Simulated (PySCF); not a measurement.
**Field gradients at the hydrogen positions**

Compound: C10H11P.
Geometry (GFN2-xTB, Å), atoms numbered from 1 in this order:
```xyz
22
C10H11P angstrom
C      3.4909   -1.2710   -0.3640
C      2.3573   -0.5907   -0.4879
P      2.2281    1.1426    0.0229
C      0.5538    1.3817    0.1591
C      0.0763    2.7881    0.3797
C     -0.4751    0.3486    0.0917
C     -1.6433    0.5431   -0.6480
C     -2.6224   -0.4304   -0.6881
C     -2.4647   -1.6121    0.0179
C     -1.3179   -1.8126    0.7679
C     -0.3338   -0.8438    0.8046
H      3.5912   -2.2857   -0.7156
H      4.3601   -0.8393    0.1054
H      1.4947   -1.0389   -0.9660
H     -0.6674    2.8236    1.1758
H     -0.3898    3.1817   -0.5250
H      0.9088    3.4403    0.6367
H     -1.7716    1.4527   -1.2159
H     -3.5143   -0.2673   -1.2756
H     -3.2323   -2.3710   -0.0143
H     -1.1894   -2.7278    1.3277
H      0.5502   -0.9927    1.4097
```

Level: PBE0/pcSseg-1 (PySCF, non-relativistic); Q(2H) = 0.00286 b; rigid geometry, the same for H and D, with no vibrational averaging.

Task: Rank these positions by the coupling χzz of a deuteron there, largest first.
A. H14 (vinylic hydrogen)
B. H17 (methyl hydrogen)
C. H13 (vinylic hydrogen)

Result: C (223 kHz), A (215 kHz), B (208 kHz).

Task: What are Vzz, η and χzz (234.96 MHz × Q × Vzz) at all hydrogens?

Result: 
```json
{"atom": "H12", "bonded to": "C1", "bond length (Å)": "1.079", "Vzz (au)": "0.3341", "η": "0.04", "χzz (kHz)": "225"}
{"atom": "H13", "bonded to": "C1", "bond length (Å)": "1.078", "Vzz (au)": "0.3325", "η": "0.05", "χzz (kHz)": "223"}
{"atom": "H14", "bonded to": "C2", "bond length (Å)": "1.083", "Vzz (au)": "0.3205", "η": "0.04", "χzz (kHz)": "215"}
{"atom": "H15", "bonded to": "C5", "bond length (Å)": "1.090", "Vzz (au)": "0.3083", "η": "0.03", "χzz (kHz)": "207"}
{"atom": "H16", "bonded to": "C5", "bond length (Å)": "1.091", "Vzz (au)": "0.3094", "η": "0.03", "χzz (kHz)": "208"}
{"atom": "H17", "bonded to": "C5", "bond length (Å)": "1.088", "Vzz (au)": "0.3100", "η": "0.04", "χzz (kHz)": "208"}
{"atom": "H18", "bonded to": "C7", "bond length (Å)": "1.080", "Vzz (au)": "0.3262", "η": "0.07", "χzz (kHz)": "219"}
{"atom": "H19", "bonded to": "C8", "bond length (Å)": "1.080", "Vzz (au)": "0.3263", "η": "0.06", "χzz (kHz)": "219"}
{"atom": "H20", "bonded to": "C9", "bond length (Å)": "1.080", "Vzz (au)": "0.3276", "η": "0.06", "χzz (kHz)": "220"}
{"atom": "H21", "bonded to": "C10", "bond length (Å)": "1.080", "Vzz (au)": "0.3262", "η": "0.06", "χzz (kHz)": "219"}
{"atom": "H22", "bonded to": "C11", "bond length (Å)": "1.082", "Vzz (au)": "0.3193", "η": "0.06", "χzz (kHz)": "215"}
```

Task: How does χzz go with the bond length over the 11 C–H bonds?

Result: A straight-line fit has a slope of -12.6 kHz for each 0.01 Å, with a correlation coefficient of -0.96, over lengths from 1.078 to 1.091 Å. The longer bonds have the smaller couplings here.

One conformer (not necessarily the lowest) at the GFN2-xTB geometry, without solvent, vibrations or thermal averaging. GFN2-xTB bond lengths can be off by several hundredths of an ångström, more for odd bonds, and the gradients follow them. These gradients aren't converged with respect to the basis.

The run behind these numbers computed NMR shieldings as well. On one thread, Arm Neoverse V1 (aarch64) (shared host), this took 71 s and 1.1 GiB of memory at its peak.
